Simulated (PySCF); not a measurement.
C$_{5}$H$_{15}$N$_{2}$Si, doublet, geometry from GFN2-xTB; PySCF with M06/STO-3G.

This input is right and runs as meant.

Input for PySCF:
```python
from pyscf import gto, scf, dft

mol = gto.Mole()
mol.atom = '''
    C     2.42911425    0.14893972    1.29946826
    N     1.35903917   -0.26522210    0.43359287
    C     1.49560796   -1.62915642   -0.00208307
    Si   -0.12147409    0.64906371    0.39536643
    C     0.24816781    2.23045437   -0.61350139
    N    -1.29164595   -0.33051078   -0.44587289
    C    -2.19130465    0.22706462   -1.41904632
    C    -1.85372746   -1.49179075    0.19462288
    H     2.28970945    1.18924391    1.58019373
    H     2.47019164   -0.45518302    2.21506570
    H     3.39018434    0.04643618    0.78529525
    H     0.71099494   -1.86270648   -0.71486176
    H     2.46694213   -1.76200953   -0.48989427
    H     1.44206548   -2.33799598    0.83563189
    H    -0.60237413    2.90364485   -0.63812357
    H     1.08081107    2.76952925   -0.17391572
    H     0.52133067    1.98375771   -1.63803406
    H    -3.13667552    0.55211813   -0.96396338
    H    -1.73205897    1.07876649   -1.90964269
    H    -2.42678671   -0.52811780   -2.17580139
    H    -2.81399645   -1.26342747    0.67485946
    H    -2.02788702   -2.28006011   -0.54535953
    H    -1.17071372   -1.86382743    0.95261815
'''
mol.basis = 'sto-3g'
mol.spin = 1
mol.verbose = 4
mol.build()

mf = dft.UKS(mol)
mf.xc = 'm06'
mf.kernel()
mf.analyze()
```

It converges to -591.02599 Eh.

Edit:
```diff
+C     1.49560796   -1.62915642   -0.00208307
```

### Question
What happens when this is run?

### Answer
The line of atom 3 was pasted twice. The program stops before any SCF cycle: `RuntimeError: Ill geometry`.

Edit:
```diff
-mf = dft.UKS(mol)
+mf = dft.RKS(mol)
 mf.xc = 'm06'
```

### Question
Predict the outcome of the edited job.

### Answer
A restricted method was typed for an open shell. The run ends without an error, but with the result of another method (restricted open-shell): -591.02581 Eh against -591.02599 Eh for the correct input (0.112 kcal/mol).

Edit:
```diff
-    C     1.49560796   -1.62915642   -0.00208307
+C     1.49560796   -1.62915642
```

### Question
What does the program do after this edit?

### Answer
The z coordinate of atom 3 was lost. The program stops before any SCF cycle: `ValueError: Coordinates error in C     1.49560796   -1.62915642`.

Edit:
```diff
-    H    -3.13667552    0.55211813   -0.96396338
```

### Question
Predict the outcome of the edited job.

### Answer
The line of atom 18 (H) was lost. The program stops before any SCF cycle: `RuntimeError: Electron number 72 and spin 1 are not consistent`.
